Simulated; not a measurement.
Task: Ra XXXIV, configuration [Kr] 4d10 4f9. Calculated with a radial shooting solver on a logarithmic mesh with Libxc functionals: scalar-relativistic Kohn-Sham, LDA (Slater exchange, VWN5 correlation), spin-polarised, spherical densities, finite nucleus; open shells are filled with parallel spins first (spin-orbit coupling, left out, can overturn this in heavy ions); Fermi nuclear charge, rms radius 5.7211 fm. Some entries of the table are withheld. Estimate them.

orbital,occ.,eigenvalue (hartree),<1/r> (bohr^-1)
1s down,1,-3865.021,113.4
1s up,1,-3865.020,113.4
2s up,1,-744.0264,26.71
2s down,1,-744.0117,26.71
2p up,3,-634.0160,22.83
2p down,3,-634.0036,22.83
3s up,1,-214.9839,9.897
3s down,1,-214.7439,9.905
3p up,3,-184.0206,8.795
3p down,3,-183.7726,8.802
3d up,5,-155.2952,8.202
3d down,5,-155.0992,8.209
4s up,1,-80.98434,4.432
4s down,1,-80.64416,4.425
4p up,3,-70.45997,3.979
4p down,3,-70.13991,3.971
4d up,5,-59.40189,3.649
4d down,5,-59.08713,3.641
4f up,7,-47.85105,(1)
4f down,2,-47.49668,(2)

Result: 
(1) 4f up <1/r> (bohr^-1): 3.366
(2) 4f down <1/r> (bohr^-1): 3.359

Time and hardware: the run behind this took 0.21 s on one thread (processor not recorded).
